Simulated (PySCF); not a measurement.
Input for PySCF:
```python
from pyscf import gto, scf

mol = gto.Mole()
mol.atom = '''
    Si   -0.00000000   -0.00000000   -1.06660351
    S     0.00000000    0.00000000    0.93327807
'''
mol.basis = '6-31g*'
mol.verbose = 4
mol.build()

mf = scf.RHF(mol)
mf.kernel()
mf.analyze()
```

### Question
Give the HOMO-LUMO gap at the level HF/6-31G* in PySCF.

### Answer
10.73 eV

### Question
What is the computed total energy (HF/6-31G*)?

### Answer
-686.4353 Eh

### Question
What number of basis functions does HF/6-31G* give?

### Answer
36

### Question
What is the computed HOMO energy (HF/6-31G*)?

### Answer
-10.32 eV

### Question
Predict the nuclear repulsion energy from HF/6-31G*.

### Answer
59.2714 Eh
